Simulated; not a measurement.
Reactions of BH$_{6}$NSn, SMILES `N[BH][SnH3]`.

Program: an electronic-structure code. Geometries: PBE0-D4/def2-TZVP. ΔE: electronic, gas phase. CCSD(T)/CBS is the MP2 limit (def2-TZVPP, def2-QZVPP) plus CCSD(T) − MP2 in def2-TZVPP, frozen cores. This one scheme is used for every species. def2 core potentials past Kr. For Ga, Sn outer-core shells are correlated without core-valence functions, which leaves a few kJ/mol of doubt a bond. Scalar relativity is left out up to krypton. Each species was taken in one conformer, which may not be the lowest.

Question: Order these by ΔE at CCSD(T)/CBS, lowest first. (Estimate.)
A. `N[BH][SnH3]` + `COC[SiH2]F` → `NBOC[SiH2]F` + `[CH3][SnH3]`
B. `N[BH][SnH3]` + NH₃ → `[NH2][SnH3]` + `BN`
C. `N[BH][SnH3]` + `[GaH3]` → `[GaH2][SnH3]` + `BN`
D. `N[BH][SnH3]` + `O[SiH2][SiH3]` → `[SiH3][SiH2][O][SnH3]` + `BN`
E. `N[BH][SnH3]` + `OC[SiH2]F` → `NBOC[SiH2]F` + `[SnH4]`

Answer: A (-2.00 eV), E (-1.21 eV), C (-0.64 eV), D (-0.44 eV), B (+0.09 eV).

Largest T1 diagnostic: 0.014, for `N[BH][SnH3]`.

Wall times of runs on species here: PBE0-D4/def2-TZVP vibrational analysis (10 runs), 7.5 s to 2.2 min each. They ran on 2 threads of various AMD EPYC and Arm Neoverse processors (where recorded). Some shared hosts; development build.
